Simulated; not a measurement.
Db+, configuration [Rn] 5f14 6d2 7s2. Method: scalar-relativistic Kohn-Sham, LDA (Slater exchange, Perdew-Wang correlation), spin-polarised, spherical densities, finite nucleus; open shells are filled with parallel spins first (spin-orbit coupling, left out, can overturn this in heavy ions); Fermi nuclear charge, rms radius 5.96 fm (estimated from 0.836 A^(1/3) + 0.57 fm); computed with a radial shooting solver on a logarithmic mesh with Libxc functionals.

Local quantities along the radius. ELF = 1/(1 + alpha^2) is the electron localisation function; alpha = (tau - tau_W)/tau_unif compares the Pauli kinetic energy density with that of the uniform gas (summed over spins). tau is taken from the large components.

```
   r/bohr * ELF (the largest magnitude, 1, reaches the edge; | marks zero)
0.0005596 |                                                      *
0.0007645 |                                                      *
 0.001044 |                                                      *
 0.001427 |                                                      *
 0.001949 |                                                      *
 0.002684 |                                                      *
 0.003667 |                                                      *
  0.00501 |                                                     *
 0.006845 |                                                  *
 0.009351 |                                      *
  0.01288 |                     *
  0.01759 |                   *
  0.02403 |                                *
  0.03283 |                                        *
  0.04486 |                                *
  0.06177 |                  *
  0.08439 |                               *
   0.1153 |                                    *
   0.1575 |                  *
   0.2169 |                                *
   0.2963 |                                   *
   0.4048 |               *
   0.5531 |                                *
   0.7556 |                              *
    1.041 |                         *
    1.422 |                          *
    1.942 |                 *
    2.653 |                 *
    3.625 |                        *
    4.991 |         *
    6.819 *
    9.316 *
```

On this mesh the ELF has minima near r = 0.015, 0.062, 0.16, 0.40, 2.3 bohr, which separate the shells, and maxima near 0.033 (0.75), 0.099 (0.69), 0.25 (0.70), 0.65 (0.63), 1.2 (0.49), 3.6 (0.46).

Self-consistent cycle (total energy in hartree, residual of the potential): 1: -39418.25789, 2e+01; 2: -39430.84728, 1e+01; 3: -39430.39869, 2e+00; 4: -39429.32670, 2e-01; 5: -39429.33746, 2e-01; 6: -39429.33524, 5e-03; 7: -39429.33646, 1e-03; 8: -39429.33645, 5e-04; 9: -39429.33647, 2e-04; 10: -39429.33647, 6e-05; 11: -39429.33647, 2e-05; 12: -39429.33647, 6e-07; 13: -39429.33647, 2e-08.

Timing: the run behind this took 0.66 s of wall time on one thread (processor not recorded).
